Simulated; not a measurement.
Results of a calculation; reference values are marked as such.
Numerical settings for the hassium ion Hs3+, [Rn] 5f14 6d4 7s1. Level of theory: non-relativistic Kohn-Sham, r2SCAN, spin-unpolarised, spherical densities, point nucleus; meta-GGA in the generalised Kohn-Sham scheme; relativity is left out, which matters for an element this heavy (a radial shooting solver on a logarithmic mesh with Libxc functionals). The defaults (mesh step 0.008 in ln r, mesh end at 40 bohr or more with all orbitals vanishing there, Anderson mixing 0.5 over 9 steps, residual threshold near 1e-9 with the energy settled to 1e-9 hartree or 1e-11 of itself, here a cap of 83 iterations) give E = -37557.503 hartree and 7s at -26.379 eV in 11 iterations. Run on one thread of a shared host, so times are rough (Arm Neoverse N1): 0.19 s of CPU time, 0.19 s wall, 11 iterations on 2585 mesh points. Changes against that run (0 stands for a change within the tolerance of the run):

setting,iterations,converged,E (mhartree),e(7s) (meV),CPU (s)
mesh step in ln r 0.02,11,yes,+0.0905,0,0.09
mesh step in ln r 0.2,4,no,diverged,-,0.01
mesh step in ln r 0.005,11,yes,0,0,0.28
mesh end (bohr) 2,10,level above zero,+1.58e+04,+1.72e+05,0.13
mesh end (bohr) 3,10,level above zero,+1.49e+03,+2.84e+04,0.13
residual threshold 1e-13,26,yes,0,-0.0637,0.31
residual threshold 0.001,9,yes,0,+2.47,0.16
mixing 0.2,13,yes,0,-0.0617,0.21
"linear mixing, mixing 0.05",83,no,+0.0353,-86.5,1
"linear mixing, mixing 1",83,no,+1.82e+05,-2.74e+05,2.5
mixing history 2,13,yes,0,-0.0785,0.2
iteration cap 3,3,no,+25.9,-1.77e+03,0.06

Settled on a wrong energy, with an occupied level pushed above zero by the early mesh end: mesh end (bohr) 2 (+15.8 hartree); mesh end (bohr) 3 (+1.49 hartree). Apart from these: no run marked as converged misses the energy by more than 1 mhartree. A mesh that ends early acts as a hard wall.
